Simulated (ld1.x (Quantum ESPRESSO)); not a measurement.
# Plane-wave convergence, RRKJ potential for neptunium (Np)

```json
{
  "Element": "neptunium (Np)",
  "Generator": "ld1.x (Quantum ESPRESSO) 7.5",
  "Type": "norm-conserving RRKJ (Kleinman–Bylander form)",
  "Functional": "BLYP",
  "Relativity": "scalar-relativistic",
  "Frozen core": "[Xe] 4f14 5d10",
  "Valence charge": "15",
  "Reference configuration": "5f4 6s2 6p6 6d1 7s1.75 7p0 (charge +0.25)",
  "Partial waves": "6p (bound): rc 2.70 bohr; 6d (bound): rc 3.60 bohr; 5f (bound): rc 1.15 bohr; 6s (bound): rc 1.75 bohr",
  "Local potential": "the s channel",
  "Core correction": "none",
  "rho0": "0.02"
}
```

Occupied shells without a wave of their own: 7s. They enter only through the test configuration that unscreens the potential.

The pseudo-atom Hamiltonian at the reference potential is diagonalised in spherical Bessel functions j_l(qr) that vanish at 20 bohr, with q² up to the cutoff. All-electron valence levels (Ry): 6p -1.8530, 7p -0.1495, 6d -0.2527, 5f -0.4017, 6s -3.7635, 7s -0.3983.

Q: How do the lowest levels (Ry) of each channel move with the cutoff, and are there ghosts?

A:

```json
{"cutoff (Ry)": "8", "p #1": "-1.8428", "p #2": "-0.1503", "p #3": "0.0025", "d #1": "-0.2500", "d #2": "0.0022", "f #1": "0.0497", "s #1": "-3.3257", "s #2": "-0.3525", "s #3": "-0.0445", "Σ f·Δε (mRy)": "2850.8"}
{"cutoff (Ry)": "18", "p #1": "-1.8528", "p #2": "-0.1529", "p #3": "0.0017", "d #1": "-0.2527", "d #2": "0.0019", "f #1": "0.0495", "s #1": "-3.7207", "s #2": "-0.4049", "s #3": "-0.0525", "Σ f·Δε (mRy)": "1905.9"}
{"cutoff (Ry)": "40", "p #1": "-1.8530", "p #2": "-0.1531", "p #3": "0.0016", "d #1": "-0.2527", "d #2": "0.0019", "f #1": "0.0489", "s #1": "-3.7547", "s #2": "-0.4110", "s #3": "-0.0535", "Σ f·Δε (mRy)": "1823.4"}
{"cutoff (Ry)": "60", "p #1": "-1.8530", "p #2": "-0.1531", "p #3": "0.0016", "d #1": "-0.2527", "d #2": "0.0019", "f #1": "-0.1048", "s #1": "-3.7620", "s #2": "-0.4124", "s #3": "-0.0537", "Σ f·Δε (mRy)": "1191.7"}
{"cutoff (Ry)": "110", "p #1": "-1.8530", "p #2": "-0.1531", "p #3": "0.0016", "d #1": "-0.2527", "d #2": "0.0019", "f #1": "-0.4002", "s #1": "-3.7634", "s #2": "-0.4126", "s #3": "-0.0537", "Σ f·Δε (mRy)": "6.8"}
{"cutoff (Ry)": "180", "p #1": "-1.8530", "p #2": "-0.1531", "p #3": "0.0016", "d #1": "-0.2527", "d #2": "0.0019", "f #1": "-0.4018", "s #1": "-3.7635", "s #2": "-0.4126", "s #3": "-0.0537", "Σ f·Δε (mRy)": "0.4"}
{"cutoff (Ry)": "400", "p #1": "-1.8530", "p #2": "-0.1531", "p #3": "0.0016", "d #1": "-0.2527", "d #2": "0.0019", "f #1": "-0.4019", "s #1": "-3.7635", "s #2": "-0.4126", "s #3": "-0.0537", "Σ f·Δε (mRy)": "0.0"}
```

Result: no extra level below or beside the all-electron valence levels (p, d, f, s tested); 10 mRy is reached at 110 Ry and 1 mRy at 140 Ry.

4 of 7 tests not solved or not reliable.

The calculation behind this took 5.4 s of wall time on one thread (processor not recorded).
